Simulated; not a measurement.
Values are calculated unless marked as measured or tabulated.
Sr2+, configuration [Ar] 3d10 4s2 4p5 5s1 (not the ground configuration). Code: a radial shooting solver on a logarithmic mesh with Libxc functionals. Model: scalar-relativistic Kohn-Sham, PBEsol, spin-polarised, spherical densities, finite nucleus; open shells are filled with parallel spins first (spin-orbit coupling, left out, can overturn this in heavy ions); Fermi nuclear charge, rms radius 4.224 fm.

Normalised radial functions P(r) = r R(r), r in bohr:

```
   r/bohr * 3d up, o 5s up (the largest magnitude, 1.42, reaches the edge; | marks zero, & curves that meet)
 0.003586                             *o
  0.00548                             *o
  0.00844                             *o
   0.0129                             *o
  0.01987                             * o
  0.03036                             *o
  0.04676                             o*
  0.07145                            o|  *
   0.1101                          o  |       *
   0.1682                            o|              *
   0.2591                             | o                     *
   0.3958                             |   o                      *
   0.6049                            o|                    *
   0.9317                       o     |         *
    1.424                          o  |  *
    2.193                             *       o
    3.351                             *           o
    5.162                             *    o
    7.887                             *o
```

3d up: eigenvalue -149.43 eV, 0 radial nodes, <r> = 0.498 bohr, 90 % of the charge inside 0.807 bohr. 5s up: eigenvalue -16.368 eV, 4 radial nodes at r = 0.0499, 0.202, 0.576, 1.59 bohr, <r> = 3.33 bohr, 90 % of the charge inside 4.76 bohr.

Cost: the calculation behind this took 0.19 s on one thread (processor not recorded).
